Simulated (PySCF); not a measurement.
Values are calculated unless marked as measured or tabulated.
**AlGeH3ClO3**

AlGeH3ClO3 is a small molecule (built as: Ge site whose three back bonds go to Cl, H, OAl(OH)2), neutral, doublet. The structure, one conformer, was relaxed in the gas phase by PBE0-D3(BJ)/def2-SVP. No frequency run checks that it is a minimum.

SMILES: [OH][Al]([OH])[O][GeH][Cl]

```csv
atom,x (Å),y (Å),z (Å)
Ge1,1.171,1.094,1.582
Cl2,-0.431,1.994,0.233
O3,0.991,-0.494,0.896
Al4,-0.015,-0.456,-0.558
O5,-1.528,-1.233,-0.550
O6,0.826,-0.233,-2.016
H7,0.598,1.178,3.041
H8,-1.980,-1.540,0.236
H9,0.411,-0.332,-2.873
```

EPR values by unrestricted B3LYP, IGLO-III on Al Cl O, def2-TZVP-core on Ge, pcH-1 on H (-core: s and p functions uncontracted, three tight s functions added).

(1) Predict g and the largest hyperfine couplings. Where does the spin sit?

(2) How do the isotropic couplings move with BHandHLYP?

## Answers

(1) g = 1.9955, 2.0027, 2.0087. The spin sits on Ge1 (59 %, bonded to 1 Cl + 1 O + 1 H) by Mulliken populations.
```
atom  isotope  isotropic (MHz)  dipolar, principal values (MHz)
 Ge1     73Ge           -351.5                -47.4, 22.1, 25.3
  H7       1H            387.3                  -3.0, -0.8, 3.9
  O3      17O            -24.5                -49.4, 23.8, 25.6
 Cl2     35Cl             17.0               -16.7, -14.4, 31.1
 Al4     27Al             -5.3                  -1.1, -0.2, 1.2
  O5      17O             -0.5                   -1.8, 0.9, 0.9
```

(2) Ge1 -351.5 to -372.5 MHz, H7 387.3 to 385.3 MHz, O3 -24.5 to -30.6 MHz, Cl2 17.0 to 19.5 MHz.

Hyperfine couplings lack scalar relativity, which matters from Cu on.

Timing: of two timed runs behind this (inputs of 9 atoms), the shorter took 4.8 min of wall time and the longer 4.9 min, on one thread of Arm Neoverse N1. The hosts were shared with other jobs.
